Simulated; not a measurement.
The numbers below are computed, except where a source is named.
Initial-state core-level shifts of the lawrencium ion Lr2+ when its valence configuration changes from [Rn] 5f14 7s1. Code: a radial shooting solver on a logarithmic mesh with Libxc functionals. Model: scalar-relativistic Kohn-Sham, r2SCAN, spin-unpolarised, spherical densities, finite nucleus; meta-GGA in the generalised Kohn-Sham scheme; Fermi nuclear charge, rms radius 5.95 fm (estimated from 0.836 A^(1/3) + 0.57 fm). Shifts are changes of the shell-averaged eigenvalues in eV (positive: less bound); the change of the density at the nucleus, which sets a Mossbauer isomer shift, is in e/bohr^3, on a base of 1.781e+07.

valence	2s	3p	4s	4f	density at nucleus
5f14 7s0.5 7p0.5	-0.937	-0.933	-0.934	-0.933	-291
5f14 7p1	-1.844	-1.834	-1.837	-1.836	-582
5f13.5 7s1.5	-4.291	-4.461	-4.440	-4.450	+479
5f13 6d0.5 7s1.5	-7.760	-8.125	-8.080	-8.099	+647
5f13.5 6d0.5 7s1	-3.386	-3.569	-3.551	-3.561	+149
5f13 7s2	-8.723	-9.074	-9.025	-9.043	+1010
5f14 6d0.5 7s0.5	+0.845	+0.833	+0.831	+0.831	-302
5f13 7s1 7p1	-10.565	-10.910	-10.862	-10.879	+348
5f13 6d1 7s1	-6.819	-7.198	-7.156	-7.176	+303

Run times: 10 timed runs behind this took 0.16 to 0.17 s of wall time each (median 0.16 s), on one thread (processor not recorded).
